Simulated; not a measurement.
`[F][Ga-]1([Cl])[O]C=CC=[O+]1` + H₂S → `[F][Ga]([SH])[Cl]` + `O=C/C=C\O`  (ligand exchange at a Ga–O bond)

Gas-phase electronic energies from the program, PBE0-D4/def2-TZVP geometries. CBS: MP2 limit from def2 TZ/QZ plus the TZ coupled-cluster correction, frozen cores. This one scheme is used for every species. DFT in def2-TZVPP. B3LYP here is the variant with VWN-RPA as its local correlation; programs differ in this. HSE06 is defined as in plane-wave codes. For Ga outer-core shells are correlated without core-valence functions, which leaves a few kJ/mol of doubt a bond. Scalar relativity is left out up to krypton. Each species was taken in one conformer, which may not be the lowest.

```json
{"level": "LDA (SPW92)", "ΔE (kJ/mol)": "53.6", "difference from CCSD(T)/CBS": "-24.0"}
{"level": "PBE-D4", "ΔE (kJ/mol)": "52.6", "difference from CCSD(T)/CBS": "-25.0"}
{"level": "BLYP-D4", "ΔE (kJ/mol)": "65.1", "difference from CCSD(T)/CBS": "-12.5"}
{"level": "r2SCAN-D4", "ΔE (kJ/mol)": "73.5", "difference from CCSD(T)/CBS": "-4.1"}
{"level": "B97M-V", "ΔE (kJ/mol)": "76.7", "difference from CCSD(T)/CBS": "-0.9"}
{"level": "PBE0-D4", "ΔE (kJ/mol)": "66.9", "difference from CCSD(T)/CBS": "-10.7"}
{"level": "B3LYP-D4", "ΔE (kJ/mol)": "75.5", "difference from CCSD(T)/CBS": "-2.1"}
{"level": "r2SCANh-D4", "ΔE (kJ/mol)": "76.4", "difference from CCSD(T)/CBS": "-1.2"}
{"level": "HSE06-D4", "ΔE (kJ/mol)": "66.2", "difference from CCSD(T)/CBS": "-11.4"}
{"level": "BHLYP-D4", "ΔE (kJ/mol)": "92.8", "difference from CCSD(T)/CBS": "15.2"}
{"level": "CAM-B3LYP-D4", "ΔE (kJ/mol)": "82.0", "difference from CCSD(T)/CBS": "4.4"}
{"level": "ωB97X-V", "ΔE (kJ/mol)": "80.2", "difference from CCSD(T)/CBS": "2.6"}
{"level": "ωB97M-V", "ΔE (kJ/mol)": "75.4", "difference from CCSD(T)/CBS": "-2.2"}
{"level": "B2PLYP", "ΔE (kJ/mol)": "74.3", "difference from CCSD(T)/CBS": "-3.3"}
{"level": "PBE-QIDH", "ΔE (kJ/mol)": "77.4", "difference from CCSD(T)/CBS": "-0.2"}
{"level": "PBE", "ΔE (kJ/mol)": "45.5", "difference from CCSD(T)/CBS": "-32.1"}
{"level": "revPBE", "ΔE (kJ/mol)": "41.6", "difference from CCSD(T)/CBS": "-36.0"}
{"level": "BLYP", "ΔE (kJ/mol)": "51.0", "difference from CCSD(T)/CBS": "-26.6"}
{"level": "r2SCAN", "ΔE (kJ/mol)": "71.3", "difference from CCSD(T)/CBS": "-6.3"}
{"level": "PBE0", "ΔE (kJ/mol)": "60.6", "difference from CCSD(T)/CBS": "-17.0"}
{"level": "B3LYP", "ΔE (kJ/mol)": "64.4", "difference from CCSD(T)/CBS": "-13.2"}
{"level": "r2SCANh", "ΔE (kJ/mol)": "74.0", "difference from CCSD(T)/CBS": "-3.6"}
{"level": "HSE06", "ΔE (kJ/mol)": "60.2", "difference from CCSD(T)/CBS": "-17.4"}
{"level": "BHLYP", "ΔE (kJ/mol)": "83.7", "difference from CCSD(T)/CBS": "6.1"}
{"level": "CAM-B3LYP", "ΔE (kJ/mol)": "75.3", "difference from CCSD(T)/CBS": "-2.3"}
{"level": "LC-ωPBE", "ΔE (kJ/mol)": "71.7", "difference from CCSD(T)/CBS": "-5.9"}
{"level": "RPA@PBE/def2-TZVPP", "ΔE (kJ/mol)": "89.6", "difference from CCSD(T)/CBS": "12.0"}
{"level": "HF/def2-SVP", "ΔE (kJ/mol)": "111.6", "difference from CCSD(T)/CBS": "34.0"}
{"level": "CCSD/def2-SVP", "ΔE (kJ/mol)": "92.5", "difference from CCSD(T)/CBS": "14.9"}
{"level": "CCSD(T)/def2-SVP", "ΔE (kJ/mol)": "90.4", "difference from CCSD(T)/CBS": "12.8"}
{"level": "HF/def2-TZVPP", "ΔE (kJ/mol)": "107.1", "difference from CCSD(T)/CBS": "29.5"}
{"level": "MP2/def2-TZVPP", "ΔE (kJ/mol)": "79.5", "difference from CCSD(T)/CBS": "1.9"}
{"level": "SCS-MP2/def2-TZVPP", "ΔE (kJ/mol)": "84.9", "difference from CCSD(T)/CBS": "7.3"}
{"level": "CCSD/def2-TZVPP", "ΔE (kJ/mol)": "89.3", "difference from CCSD(T)/CBS": "11.7"}
{"level": "CCSD(T)/def2-TZVPP", "ΔE (kJ/mol)": "85.6", "difference from CCSD(T)/CBS": "8.0"}
{"level": "HF/def2-QZVPP", "ΔE (kJ/mol)": "108.0", "difference from CCSD(T)/CBS": "30.4"}
{"level": "MP2/def2-QZVPP", "ΔE (kJ/mol)": "75.2", "difference from CCSD(T)/CBS": "-2.4"}
{"level": "HF/CBS(def2)", "ΔE (kJ/mol)": "108.1", "difference from CCSD(T)/CBS": "30.5"}
{"level": "MP2/CBS(def2)", "ΔE (kJ/mol)": "71.5", "difference from CCSD(T)/CBS": "-6.1"}
{"level": "CCSD/CBS(def2)", "ΔE (kJ/mol)": "81.3", "difference from CCSD(T)/CBS": "3.7"}
{"level": "CCSD(T)/CBS", "ΔE (kJ/mol)": "77.6", "difference from CCSD(T)/CBS": "0"}
```

Largest T1 diagnostic among the species: 0.018.

From BLYP to BHLYP (50 % exact exchange), in def2-TZVPP and without D4, ΔE moves by +32.7 kJ/mol. The D4 term adds +11.1 kJ/mol with B3LYP and +6.4 kJ/mol with PBE0; it sums over pairs of atoms, weighted by their polarisabilities, and B3LYP, whose exchange is more repulsive, gets the larger term. Leaving LDA and LC-ωPBE aside and taking each functional with its dispersion term where it has one, the values spread over 40.2 kJ/mol, from PBE-D4 to BHLYP-D4. LDA lies +8.1 kJ/mol from PBE without D4.

CCSD(T)/CBS has its own doubt, a few kJ/mol and more with outer-core shells, so smaller differences from it don't rank the levels.

Wall-clock times of runs on species here (3 to 11 atoms): HSE06-D4/def2-TZVPP single point, 2.2 s on 2 threads; CCSD(T)/def2-SVP single point (4 runs), 0.15 to 8.5 s each on 2 threads, plus one NVIDIA H100 GPU for one of the runs; r2SCANh-D4/def2-TZVPP single point (4 runs), 0.4 to 11 s each on 2 threads, plus one NVIDIA H100 GPU for one of the runs; LC-wPBE/def2-TZVPP single point (2 runs), 3.5 to 12 s each on 2 threads, plus one NVIDIA H100 GPU for one of the runs; CCSD(T)/def2-TZVPP single point (4 runs), 0.3 to 42 s each on 2 threads, plus one NVIDIA H100 GPU for 2 of the runs; PBE0-D4/def2-TZVP vibrational analysis (4 runs), 2.9 s to 4.3 min each on 2 threads, plus one NVIDIA H100 GPU for one of the runs. The processor was AMD EPYC 7R13 (where recorded). Some hosts and some GPUs were shared, so the times are rough. The program was a development build.
